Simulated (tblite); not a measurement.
Method: GFN2-xTB as coded in tblite; computed harmonic values from a numerical Hessian at the method's own geometry, unscaled. The method is semi-empirical: single wavenumbers can be off by several per cent or more. Modes of hydrogen on silicon can be 10 to 20 % off. One conformer each. Open shells enter through the occupations alone, without spin polarisation, and single modes of such species can be off by tens of per cent. Thermal functions are those of the rigid rotor and harmonic oscillator, without mixing of conformers.

**Question.** Order these by their ideal-gas entropy at 298.15 K and 1 bar, highest first (cal/(mol K)).
A. `F/C(=C\CF)C#C`
B. `CC(C)=C(C=O)[C@H](C)[SiH2]Cl`
C. `CC(C)=C(C=O)C[SiH2]CCl`
D. `CCN([SiH2]C#N)C(C)=O`
E. `[C]#C[C@H]1C=CCN1C` [radical]
F. `C/C(F)=C1C=C\1F`

**Answer.** C (117.3), B (116.0), D (106.1), E (89.0), A (87.3), F (84.7).

```json
{"SMILES": "CC(C)=C(C=O)C[SiH2]CCl", "atoms": "23", "mass (u)": "176.04", "symmetry number": "1", "modes under 300 cm⁻¹": "11", "ZPE (kcal/mol)": "111.8", "S translation (cal/(mol K))": "41.4", "S rotation": "31.3", "S vibration": "44.6", "S spin": "0.0", "S": "117.3", "Cp": "49.8"}
{"SMILES": "CC(C)=C(C=O)[C@H](C)[SiH2]Cl", "atoms": "23", "mass (u)": "176.04", "symmetry number": "1", "modes under 300 cm⁻¹": "12", "ZPE (kcal/mol)": "112.8", "S translation (cal/(mol K))": "41.4", "S rotation": "30.7", "S vibration": "43.9", "S spin": "0.0", "S": "116.0", "Cp": "49.7"}
{"SMILES": "CCN([SiH2]C#N)C(C)=O", "atoms": "19", "mass (u)": "142.06", "symmetry number": "1", "modes under 300 cm⁻¹": "8", "ZPE (kcal/mol)": "90.1", "S translation (cal/(mol K))": "40.8", "S rotation": "29.6", "S vibration": "35.7", "S spin": "0.0", "S": "106.1", "Cp": "42.8"}
{"SMILES": "[C]#C[C@H]1C=CCN1C", "atoms": "16", "mass (u)": "106.07", "symmetry number": "1", "modes under 300 cm⁻¹": "6", "ZPE (kcal/mol)": "79.3", "S translation (cal/(mol K))": "39.9", "S rotation": "27.8", "S vibration": "19.9", "S spin": "1.4", "S": "89.0", "Cp": "31.2"}
{"SMILES": "C#C/C(F)=C/CF", "atoms": "11", "mass (u)": "102.03", "symmetry number": "1", "modes under 300 cm⁻¹": "4", "ZPE (kcal/mol)": "44.9", "S translation (cal/(mol K))": "39.8", "S rotation": "27.9", "S vibration": "19.5", "S spin": "0.0", "S": "87.3", "Cp": "27.5"}
{"SMILES": "C/C(F)=C1C=C\\1F", "atoms": "11", "mass (u)": "102.03", "symmetry number": "1", "modes under 300 cm⁻¹": "5", "ZPE (kcal/mol)": "45.3", "S translation (cal/(mol K))": "39.8", "S rotation": "27.7", "S vibration": "17.1", "S spin": "0.0", "S": "84.7", "Cp": "27.4"}
```

Entropies and Cp are for 298.15 K and 1 bar.

Cost: 6 timed runs behind this (GFN2-xTB harmonic vibrations; inputs of 11 to 23 atoms) took 0.35 to 2.4 s of wall time each (median 0.9 s), on one thread of various AMD EPYC and Arm Neoverse processors. The hosts were shared with other jobs, which can slow a run.
